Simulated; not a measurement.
Q: Excited configurations of the uranium ion U29+: one electron is placed in a higher orbital outside [Kr] 4d10 4f14 5s2. The ground configuration is [Kr] 4d10 4f14 5s2 5p1. All-electron calculation, scalar-relativistic Kohn-Sham, PBE, spin-polarised, spherical densities, finite nucleus; open shells are filled with parallel spins first (spin-orbit coupling, left out, can overturn this in heavy ions); Fermi nuclear charge, rms radius 5.8571 fm. Program: a radial shooting solver on a logarithmic mesh with Libxc functionals. Excitation = E - E(ground); binding = E(ion) - E, where the ion is the core of charge +30; n* = 30/sqrt(2 binding) in atomic units. These energies are relativistic, and a one-electron ion of charge +30 with no core already has n* below n in this formula (scalar-relativistic equation, point nucleus: 5d 4.994, 5f 4.997, 6s 5.979, 6p 5.987, 6d 5.993, 6f 5.996, 7s 6.978, 7p 6.987, 7d 6.993, 7f 6.996). The quantum defect is therefore taken as that value minus n*, so that it holds no relativistic shift of the bare ion.

outer orbital  excitation (eV)  binding (eV)     n*  quantum defect  eigenvalue (eV)  <r> (bohr)
5d                      131.60        773.12  3.980           1.014          -758.42      0.7176
5f                      267.13        637.59  4.382           0.614          -623.61      0.7697
6s                      295.19        609.53  4.482           1.497          -600.22       1.020
6p                      352.40        552.32  4.709           1.278          -544.11       1.095
6d                      416.80        487.92  5.010           0.984          -480.50       1.178
6f                      483.85        420.88  5.394           0.602          -413.78       1.269
7p                      529.33        375.39  5.711           1.275          -369.85       1.617
7d                      566.13        338.59  6.014           0.979          -333.35       1.731
7f                      604.93        299.79  6.391           0.605          -294.82       1.857

Estimate the row for 7s.

A: excitation (eV) 497.49; binding (eV) 407.23; n* 5.484; quantum defect 1.495; eigenvalue (eV) -401.35; <r> (bohr) 1.520. The Delta-SCF ionisation energy is 904.72 eV (NIST Atomic Spectra Database: 970 eV, theoretical). Self-interaction in the functional shifts the binding energies and quantum defects, so they are the method's values and not measured ones. Open shells are spherical and high-spin; term and fine-structure splittings are not resolved. Spin-orbit splitting is averaged out at the scalar-relativistic level.

Timing: 12 timed runs behind this took 0.23 to 0.28 s of wall time each (median 0.26 s), on one thread (processor not recorded).
